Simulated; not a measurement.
Reaction (redistribution): `C#C[SiH](OC)OC` + `BBr` → `CO[SiH](Br)OC` + `BC#C`

Program: an electronic-structure code. Geometries: PBE0-D4/def2-TZVP. ΔE: electronic, gas phase. CBS: MP2 limit from def2 TZ/QZ plus the TZ coupled-cluster correction, frozen cores. Functionals use def2-TZVPP. B3LYP here is the variant with VWN-RPA as its local correlation; programs differ in this. For Br outer-core shells are correlated without core-valence functions, which leaves a few kJ/mol of doubt a bond. Scalar relativity is left out up to krypton. One conformer a species, not always the lowest.

```tsv
level	ΔE (kJ/mol)	difference from CCSD(T)/CBS
r2SCAN-D4	-36.3	-9.0
PBE0-D4	-34.4	-7.1
B3LYP-D4	-34.8	-7.5
ωB97M-V	-32.0	-4.7
B2PLYP	-30.1	-2.8
PBE	-34.9	-7.6
PBE0	-34.6	-7.3
B3LYP	-34.6	-7.3
HF/def2-TZVPP	-33.3	-6.0
SCS-MP2/def2-TZVPP	-22.2	5.1
CCSD(T)/def2-TZVPP	-21.9	5.4
MP2/def2-QZVPP	-26.5	0.8
SCS-MP2/def2-QZVPP	-25.3	2.0
HF/CBS(def2)	-34.1	-6.8
MP2/CBS(def2)	-28.5	-1.2
CCSD/CBS(def2)	-28.5	-1.2
CCSD(T)/CBS	-27.3	0
```

Largest T1 diagnostic among the species: 0.014.

In def2-TZVPP, CCSD(T) changes the Hartree–Fock value by +11.4 kJ/mol (the triples alone add +1.2 kJ/mol) and MP2 changes it by +10.2 kJ/mol.

CCSD(T)/CBS has its own doubt, a few kJ/mol and more with outer-core shells, so smaller differences from it don't rank the levels.

Wall-clock times of runs on species here (4 to 15 atoms): PBE0-D4/def2-TZVPP single point (4 runs), 1.4 to 4.7 s each on 2 threads, plus one NVIDIA H100 GPU for 2 of the runs; CCSD(T)/def2-QZVPP single point, 42 s on 2 threads. The processor was AMD EPYC 7R13 (where recorded). Some hosts and some GPUs were shared, and the program was a development build.
